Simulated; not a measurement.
No+, 101 electrons, occupied as [Rn] 5f14 7s1. Method: Dirac Kohn-Sham, PBE, spin-unpolarised, spherical densities, point nucleus; computed with a radial shooting solver on a logarithmic mesh with Libxc functionals.

Normalised radial functions P(r) = r R(r) (large component), r in bohr:

| r | 6s1/2 | 6p1/2 | 7s1/2 |
|---|---|---|---|
| 0.001757 | 0.1266 | 0.0333 | 0.0389 |
| 0.002839 | 0.1477 | 0.0507 | 0.0454 |
| 0.004552 | 0.1514 | 0.0776 | 0.0466 |
| 0.007356 | 0.1154 | 0.1182 | 0.0355 |
| 0.01179 | 0.0177 | 0.1675 | 0.0054 |
| 0.01906 | -0.1339 | 0.1992 | -0.0412 |
| 0.0308 | -0.2231 | 0.1403 | -0.0686 |
| 0.04938 | -0.0540 | -0.0705 | -0.0165 |
| 0.0798 | 0.2825 | -0.2713 | 0.0869 |
| 0.129 | 0.0862 | -0.0093 | 0.0258 |
| 0.2067 | -0.4280 | 0.3773 | -0.1312 |
| 0.3341 | 0.2307 | -0.1983 | 0.0750 |
| 0.5357 | 0.4442 | -0.4382 | 0.1223 |
| 0.8657 | -0.8600 | 0.6785 | -0.2679 |
| 1.399 | -0.9092 | 0.9463 | -0.0411 |
| 2.243 | -0.2378 | 0.3582 | 0.5144 |
| 3.625 | -0.0150 | 0.0420 | 0.5641 |
| 5.858 | -0.0001 | 0.0010 | 0.2091 |
| 9.391 | 0.0000 | 0.0000 | 0.0210 |

6s1/2: eigenvalue -70.624 eV, 5 radial nodes at r = 0.0125, 0.0532, 0.138, 0.300, 0.638 bohr, <r> = 1.21 bohr, 90 % of the charge inside 1.72 bohr. 6p1/2: eigenvalue -45.643 eV, 4 radial nodes at r = 0.0434, 0.130, 0.300, 0.662 bohr, <r> = 1.35 bohr, 90 % of the charge inside 1.95 bohr. 7s1/2: eigenvalue -9.813 eV, 6 radial nodes at r = 0.0125, 0.0532, 0.137, 0.299, 0.622, 1.45 bohr, <r> = 3.41 bohr, 90 % of the charge inside 4.98 bohr.

Run time: the calculation behind this took 0.23 s (wall time) on one thread (processor not recorded).
